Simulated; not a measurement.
`[Cl][Ga]([Cl])[SeH]` + `CC(F)=C=N` → `CC([SeH])=C=N` + `[F][Ga]([Cl])[Cl]`  (formal exchange of groups at the Se–Ga bond)

Gas-phase electronic energies from the program, PBE0-D4/def2-TZVP geometries. CBS: MP2 limit from def2 TZ/QZ plus the TZ coupled-cluster correction, frozen cores. DFT in def2-TZVPP. For Ga, Se outer-core shells are correlated without core-valence functions, which leaves a few kJ/mol of doubt a bond. Scalar relativity is left out up to krypton. One conformer a species, not always the lowest.

| level | ΔE (kJ/mol) |
| --- | --- |
| r2SCAN-D4 | -31.8 |
| ωB97M-V | -31.6 |
| PBE | -25.3 |
| r2SCAN | -31.3 |
| PBE0 | -25.6 |
| CCSD/def2-TZVPP | -39.0 |
| CCSD(T)/def2-TZVPP | -40.8 |
| MP2/def2-QZVPP | -53.9 |

What does CCSD(T)/CBS give? (An estimate is asked.)

The calculation gave: -35.3 kJ/mol. The listed levels differ from it by 3.5, 3.7, 10.0, 4.0, 9.7, -3.7, -5.5, -18.6 kJ/mol.

Largest T1 diagnostic among the species: 0.013.

In def2-TZVPP, CCSD(T) changes the Hartree–Fock value by −9.0 kJ/mol (the triples alone add −1.8 kJ/mol) and MP2 changes it by −24.1 kJ/mol.

CCSD(T)/CBS has its own doubt, a few kJ/mol and more with outer-core shells, so smaller differences from it don't rank the levels.

Wall-clock times of runs on species here (4 to 10 atoms): PBE0-D4/def2-TZVPP single point (4 runs), 2 to 3.1 s each; PBE0-D4/def2-TZVP vibrational analysis (3 runs), 30 s to 2.3 min each. They ran on 2 to 4 threads of various AMD EPYC, Arm Neoverse and Intel Xeon processors. The hosts were shared with other jobs. The program was a development build.
